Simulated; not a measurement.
Q: The table gives one normalised radial function P(r) = r R(r) of Cm94+ in [He] (r in bohr). All-electron calculation, scalar-relativistic Kohn-Sham, LDA (Slater exchange, VWN5 correlation), spin-polarised, spherical densities, finite nucleus; Fermi nuclear charge, rms radius 5.8153 fm. Program: a radial shooting solver on a logarithmic mesh with Libxc functionals.

r,P
0.0005603,2.3316
0.000647,2.5671
0.0007532,2.8368
0.0008699,3.1129
0.001005,3.4094
0.00117,3.7442
0.001351,4.0814
0.00156,4.4367
0.001802,4.8075
0.002097,5.2119
0.002422,5.6021
0.002797,5.9924
0.003256,6.3949
0.003761,6.7560
0.004343,7.0844
0.005016,7.3650
0.005839,7.5906
0.006744,7.7185
0.007788,7.7446
0.009067,7.6429
0.01047,7.4102
0.01209,7.0373
0.01397,6.5253
0.01626,5.8468
0.01878,5.0985
0.02169,4.2839
0.02525,3.4024
0.02916,2.5989
0.03367,1.8739
0.03889,1.2642
0.04527,0.7675
0.05228,0.4364

Which n and l does it have? It may be an empty orbital.

A: n = 1, l = 0: the number of nodes gives n - l - 1 = 0, the rise at small r (about r^(l+1), flatter next to the nucleus through relativity) gives l, and the extent must fit the shell. The curve is that of 1s. 1s: eigenvalue -143135 eV, 0 radial nodes, <r> = 0.0128 bohr, 90 % of the charge inside 0.0237 bohr.

The calculation behind this needed 0.03 s of wall time on one thread (processor not recorded).
